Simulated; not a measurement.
Cr XVII, 8 electrons, occupied as 1s1.75 2s2 2p4.25 (fractional occupations, a model configuration). Calculated with a radial shooting solver on a logarithmic mesh with Libxc functionals: non-relativistic Kohn-Sham, TPSS, spin-unpolarised, spherical densities, point nucleus; meta-GGA in the generalised Kohn-Sham scheme.

Normalised radial functions P(r) = r R(r), r in bohr:

r,2s
0.006127,0.3829
0.007423,0.4492
0.008995,0.5232
0.0109,0.6040
0.01331,0.6932
0.01613,0.7800
0.01954,0.8623
0.02387,0.9343
0.02892,0.9784
0.03505,0.9834
0.04246,0.9319
0.05186,0.7989
0.06284,0.5785
0.07614,0.2586
0.093,-0.1745
0.1127,-0.6592
0.1365,-1.1599
0.1654,-1.6029
0.2021,-1.9128
0.2448,-1.9952
0.2967,-1.8454
0.3624,-1.4834
0.4391,-1.0367
0.532,-0.6134
0.6446,-0.2985
0.7873,-0.1098
0.954,-0.0314

2s: eigenvalue -1238.8 eV, 1 radial node at r = 0.0862 bohr, <r> = 0.281 bohr, 90 % of the charge inside 0.432 bohr.

Time and hardware: the run behind this took 0.04 s (wall time) on one thread (processor not recorded).
